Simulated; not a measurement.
The hafnium ion Hf2+, configuration [Xe] 4f14 5d2. All-electron calculation, scalar-relativistic Kohn-Sham, PBE, spin-unpolarised, spherical densities, finite nucleus; Fermi nuclear charge, rms radius 5.347 fm. Program: a radial shooting solver on a logarithmic mesh with Libxc functionals.

Normalised radial functions P(r) = r R(r), r in bohr:

r,4f
0.0008033,0.0000
0.00108,0.0000
0.001452,0.0000
0.001952,0.0000
0.002604,0.0000
0.003501,0.0000
0.004707,0.0000
0.006278,0.0000
0.00844,0.0000
0.01135,0.0001
0.01526,0.0003
0.02035,0.0009
0.02736,0.0026
0.03678,0.0071
0.04945,0.0187
0.06596,0.0453
0.08868,0.1049
0.1192,0.2220
0.1603,0.4209
0.2138,0.6917
0.2874,0.9915
0.3865,1.1995
0.5154,1.2132
0.693,1.0329
0.9317,0.7489
1.253,0.4652
1.671,0.2495
2.246,0.1086
3.02,0.0369
4.06,0.0089
5.416,0.0014
7.281,0.0001

4f: eigenvalue -31.913 eV, 0 radial nodes, <r> = 0.676 bohr, 90 % of the charge inside 1.15 bohr.

The run behind this took 0.19 s on one thread (processor not recorded).
